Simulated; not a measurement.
Ligand exchange: BBr3 + CBr2ClF → BBr2F + CBr3Cl

Species: BBr3 (boron tribromide) `BrB(Br)Br`, singlet; CBr2ClF `FC(Cl)(Br)Br`, singlet; BBr2F (dibromofluoroborane) `FB(Br)Br`, singlet; CBr3Cl (tribromochloromethane) `ClC(Br)(Br)Br`, singlet. The partners trade Br for F: B–Br and C–F bonds give way to B–F and C–Br.

Shapes, held fixed at every level: PBE0-D4/def2-TZVP. Programs: an electronic-structure code. The zero-point and thermal change to 298 K, harmonic and unscaled (PBE0-D4/def2-TZVP), is 0.0 kJ/mol.

Question: Estimate the reaction enthalpy at 298 K.

Answer: From tabulated heats of formation (Active Thermochemical Tables, NIST-JANAF tables), ΔH(298 K) = -70.1 kJ/mol. Nearest: MP2/def2-TZVPP (+4.2); farthest: SPW92/def2-TZVPP (+26.0). 1 of 8 levels lie within 10 kJ/mol. The tabulated values of BBr3, BBr2F are in doubt (older tables, estimates, or at odds with other calculations) and kept here. Relativity is left out for Br. Outer-core shells of Br are correlated, in sets that cover them unevenly. Core time is wall time times threads, on shared x86 and Arm servers, and rough.

```
              level                   kind  ΔH (kJ/mol)  computed − measured core time (all species)
   SPW92/def2-TZVPP                    LDA        -44.0                +26.0                    12 s
BHLYP-D4/def2-TZVPP          global hybrid        -57.3                +12.8                    42 s
 PBE0-D4/def2-TZVPP          global hybrid        -47.8                +22.3                    40 s
  B2PLYP/def2-TZVPP          double hybrid        -57.7                +12.3                    61 s
     MP2/def2-TZVPP    perturbation theory        -65.8                 +4.2                       –
   CCSD(T)/def2-SVP  coupled cluster or CI        -51.2                +18.8                    57 s
      CCSD/def2-SVP  coupled cluster or CI        -51.6                +18.5                       –
 CCSD(T)/def2-TZVPP  coupled cluster or CI        -58.8                +11.3                  10 min
```

Run times: 28 timed runs behind this (inputs of 4 to 5 atoms) took 0.35 s to 1.9 min of wall time each (median 4 s), on 2 to 4 threads of various AMD EPYC, Arm Neoverse and Intel Xeon processors (where recorded), plus one NVIDIA H100 GPU for 3 of the runs. For example: PBE0-D4/def2-TZVPP single point (4 runs), 0.85 to 7 s each on 2 to 4 threads; PBE0-D4/def2-TZVP vibrational analysis (4 runs), 14 to 84 s each on 2 to 4 threads, plus one NVIDIA H100 GPU for one of the runs. This isn't a like-for-like benchmark. Some hosts and some GPUs were shared, so the times are rough. The program was a development build.
